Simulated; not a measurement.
The dubnium ion Db11+, 94 electrons, occupied as [Rn] 5f8 (the NIST ground configuration).

Calculated with a radial shooting solver on a logarithmic mesh with Libxc functionals: non-relativistic Kohn-Sham, PBE, spin-polarised, spherical densities, point nucleus; open shells are filled with parallel spins first (spin-orbit coupling, left out, can overturn this in heavy ions); relativity is left out, which matters for an element this heavy.

Energy parts (hartree):
total: -35091.5814
kinetic: 35085.8496
electron-nucleus: -82539.8222
Hartree: 12894.9302
exchange-correlation: -532.5390

Orbitals (lengths in bohr, moments of r in powers of bohr; <r^-3> diverges for s and p1/2):
orbital  occ.  eigenvalue (hartree)  <1/r>  <r^-3>
1s down     1             -4865.568  104.4       -
1s up       1             -4865.568  104.4       -
2s up       1             -873.2499  24.90       -
2s down     1             -873.2431  24.90       -
2p up       3             -848.8435  24.96   42510
2p down     3             -848.8395  24.96   42510
3s up       1             -235.6487  9.925       -
3s down     1             -235.5759  9.926       -
3p up       3             -223.3601  9.899    9902
3p down     3             -223.2927  9.899    9905
3d up       5             -200.3904  9.865    1828
3d down     5             -200.3399  9.866    1829
4s up       1             -69.30273  4.620       -
4s down     1             -69.27445  4.621       -
4p up       3             -63.36266  4.552    2733
4p down     3             -63.33283  4.553    2734
4d up       5             -52.22030  4.422   472.3
4d down     5             -52.18545  4.422   472.3
4f up       7             -36.59854  4.231   130.8
4f down     7             -36.54393  4.232   130.7
5s up       1             -21.45659  2.261       -
5s down     1             -21.25641  2.264       -
5p up       3             -18.92480  2.181   751.8
5p down     3             -18.72271  2.184   754.4
5d up       5             -14.35314  2.011   116.0
5d down     5             -14.14949  2.013   116.2
5f up       7              -8.58892  1.698   24.23
5f down     1              -8.39400  1.693   24.11
6s up       1              -8.06098  1.108       -
6s down     1              -7.97524  1.096       -
6p up       3              -7.13061  1.043   189.5
6p down     3              -7.05830  1.031   184.0

The highest occupied level is 6p down at -192.07 eV. The spin density at the nucleus is -0.561 e/bohr^3 (1s 0.005, 2s -0.978, 3s -1.562, 4s -0.969, 5s -2.910, 6s 5.853). Spin moment in Bohr magnetons: 6. Virial ratio -V/T = 2.00016. The electron density at the nucleus is 8.394e+05 e/bohr^3. The density falls to 0.001 e/bohr^3 at r = 2.57 bohr. Summed over all electrons, <r^2> = 30.74 bohr^2, which gives a Langevin (diamagnetic) susceptibility term of -24.3 x 10^-6 cm^3/mol.

Time and hardware: the calculation behind this took 0.23 s (wall time) on one thread (processor not recorded).
